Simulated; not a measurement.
Results of a calculation; reference values are marked as such.
All-electron atom: the polonium ion Po+ in [Xe] 4f14 5d10 6s1 6p4 (not the ground configuration). Level of theory: scalar-relativistic Kohn-Sham, SCAN, spin-polarised, spherical densities, finite nucleus; open shells are filled with parallel spins first (spin-orbit coupling, left out, can overturn this in heavy ions); meta-GGA in the generalised Kohn-Sham scheme; Fermi nuclear charge, rms radius 5.5628 fm (a radial shooting solver on a logarithmic mesh with Libxc functionals).

Normalised radial functions P(r) = r R(r), r in bohr:

r,6p down
0.003187,0.0068
0.005029,0.0139
0.007934,0.0275
0.01252,0.0507
0.01975,0.0826
0.03116,0.1057
0.04916,0.0746
0.07819,-0.0489
0.1234,-0.1478
0.1946,0.0086
0.3071,0.2122
0.4845,-0.0660
0.7645,-0.3267
1.206,0.1293
1.903,0.6521
3.002,0.5861
4.737,0.2174
7.474,0.0267

6p down: eigenvalue -12.229 eV, 4 radial nodes at r = 0.0671, 0.192, 0.453, 1.10 bohr, <r> = 2.66 bohr, 90 % of the charge inside 3.93 bohr.

Empty levels of this run are not shown, since the potential may be unsettled where no density lies.

Run time: the run behind this took 0.4 s on one thread (processor not recorded).
